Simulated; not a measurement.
Results of a calculation; reference values are marked as such.
Dy IV, configuration [Xe] 4f8.5 6s0.5 (fractional occupations, a model configuration).

Level of theory: scalar-relativistic Kohn-Sham, PBE, spin-polarised, spherical densities, point nucleus; open shells are filled with parallel spins first (spin-orbit coupling, left out, can overturn this in heavy ions) (a radial shooting solver on a logarithmic mesh with Libxc functionals).

Energy parts (hartree):
| part | energy |
|---|---|
| total | -12155.6404 |
| kinetic | 13116.0793 |
| electron-nucleus | -29663.4344 |
| Hartree | 4653.6496 |
| exchange-correlation | -261.9349 |

Orbitals (lengths in bohr, moments of r in powers of bohr; r(90%) holds 90 % of the orbital's charge):
1s up: occ. 1; eigenvalue (hartree) -1973.436; <r^4> 9.910e-07; r(90%) 0.0382; <r> 0.02111
1s down: occ. 1; eigenvalue (hartree) -1973.435; <r^4> 9.910e-07; r(90%) 0.0382; <r> 0.02111
2s up: occ. 1; eigenvalue (hartree) -329.7855; <r^4> 0.0001559; r(90%) 0.139; <r> 0.08977
2s down: occ. 1; eigenvalue (hartree) -329.7835; <r^4> 0.0001559; r(90%) 0.139; <r> 0.08977
2p up: occ. 3; eigenvalue (hartree) -292.7423; <r^4> 0.0001175; r(90%) 0.129; <r> 0.07946
2p down: occ. 3; eigenvalue (hartree) -292.7408; <r^4> 0.0001175; r(90%) 0.129; <r> 0.07946
3s up: occ. 1; eigenvalue (hartree) -74.56805; <r^4> 0.005965; r(90%) 0.344; <r> 0.2346
3s down: occ. 1; eigenvalue (hartree) -74.48195; <r^4> 0.005946; r(90%) 0.344; <r> 0.2344
3p up: occ. 3; eigenvalue (hartree) -63.19883; <r^4> 0.006278; r(90%) 0.349; <r> 0.2335
3p down: occ. 3; eigenvalue (hartree) -63.11299; <r^4> 0.006255; r(90%) 0.349; <r> 0.2333
3d up: occ. 5; eigenvalue (hartree) -48.57753; <r^4> 0.004971; r(90%) 0.330; <r> 0.2122
3d down: occ. 5; eigenvalue (hartree) -48.51193; <r^4> 0.004944; r(90%) 0.330; <r> 0.2120
4s up: occ. 1; eigenvalue (hartree) -15.95890; <r^4> 0.1449; r(90%) 0.760; <r> 0.5290
4s down: occ. 1; eigenvalue (hartree) -15.76988; <r^4> 0.1451; r(90%) 0.760; <r> 0.5291
4p up: occ. 3; eigenvalue (hartree) -12.20839; <r^4> 0.1902; r(90%) 0.814; <r> 0.5602
4p down: occ. 3; eigenvalue (hartree) -12.02177; <r^4> 0.1908; r(90%) 0.815; <r> 0.5604
4d up: occ. 5; eigenvalue (hartree) -7.10143; <r^4> 0.2940; r(90%) 0.910; <r> 0.6060
4d down: occ. 5; eigenvalue (hartree) -6.91765; <r^4> 0.2976; r(90%) 0.912; <r> 0.6071
4f up: occ. 7; eigenvalue (hartree) -1.52892; <r^4> 1.451; r(90%) 1.31; <r> 0.7758
4f down: occ. 1.5; eigenvalue (hartree) -1.36210; <r^4> 1.752; r(90%) 1.36; <r> 0.7990
5s up: occ. 1; eigenvalue (hartree) -3.04647; <r^4> 4.586; r(90%) 1.80; <r> 1.256
5s down: occ. 1; eigenvalue (hartree) -2.95559; <r^4> 4.801; r(90%) 1.82; <r> 1.270
5p up: occ. 3; eigenvalue (hartree) -2.11224; <r^4> 8.474; r(90%) 2.11; <r> 1.449
5p down: occ. 3; eigenvalue (hartree) -2.04352; <r^4> 8.926; r(90%) 2.13; <r> 1.468
5d up: occ. 0; eigenvalue (hartree) -1.00477; <r^4> 37.31; r(90%) 3.07; <r> 2.037
5d down: occ. 0; eigenvalue (hartree) -0.96446; <r^4> 38.51; r(90%) 3.10; <r> 2.062
6s up: occ. 0.5; eigenvalue (hartree) -0.90916; <r^4> 138.1; r(90%) 4.23; <r> 2.980
6s down: occ. 0; eigenvalue (hartree) -0.87162; <r^4> 135.6; r(90%) 4.20; <r> 2.971
6p up: occ. 0; eigenvalue (hartree) -0.69683; <r^4> 272.4; r(90%) 5.01; <r> 3.534

The highest occupied level is 6s up at -24.740 eV. The configuration is held as typed, so some empty levels lie below it. Spin moment in Bohr magnetons: 6. The density falls to 0.001 e/bohr^3 at r = 3.65 bohr. Summed over all electrons, <r^2> = 37.67 bohr^2, which gives a Langevin (diamagnetic) susceptibility term of -29.8 x 10^-6 cm^3/mol.

Time and hardware: the run behind this took 0.34 s of wall time on one thread (processor not recorded).
